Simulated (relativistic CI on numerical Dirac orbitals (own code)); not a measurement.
**Sensitivity of the levels of Rn70+ to α and to the nuclear radius**

Computed by Dirac-Coulomb-Breit CI, KLI orbitals optimised for each configuration, derivatives by finite differences, unscaled Slater integrals, QED left out (own radial code, finite nucleus).

CI space (outside the closed core [Ne]): 3s2 3p4, 3s2 3p3 3d, 3s 3p5, 3s2 3p2 3d2, 3p6, 3s 3p4 3d, 3p4 3d2, 3s 3p3 3d2. Levels of other configurations are missing.

With x = (α/α₀)² − 1 an excitation energy changes as ω = ω₀ + qx; K = 2q/ω₀ is the relative enhancement. Terms are leading LS components, so labels can repeat. The field-shift factor is F = δν/δ⟨r²⟩ for the transition from the lowest level.

Lowest level 3s2 3p4 3P_2.

```csv
Level,ω₀ (cm⁻¹),q (cm⁻¹),K,F (GHz/fm²)
3s2 3p4 1S_0,196366,16290,0.166,6.46
3s2 3p3 3d 3D°_2,2330901,179200,0.154,62
3s2 3p3 3d 3P°_0,2419136,195500,0.162,60.7
3s2 3p3 3d 3D°_1,2421156,192500,0.159,38.7
3s2 3p3 3d 3F°_3,2421727,179300,0.148,70
3s2 3p3 3d 3F°_4,3665850,1.508e+06,0.823,137
3s2 3p3 3d 3D°_2,3749632,1.545e+06,0.824,62.2
3s2 3p3 3d 3D°_3,3929865,1.538e+06,0.783,117
3s2 3p3 3d 3D°_1,4044265,1.555e+06,0.769,111
3s2 3p2 3d2 3F_2,4742069,378700,0.16,97.6
3s2 3p2 3d2 3P_0,4998495,409500,0.164,96.9
3s2 3p4 3P_1,5861304,7.856e+06,2.68,-2420
3s2 3p4 1D_2,5951701,7.845e+06,2.64,-2430
```

At this charge energies of transitions that change n are usually good to better than 1 %, and those within a shell (Δn = 0) to a few per cent.
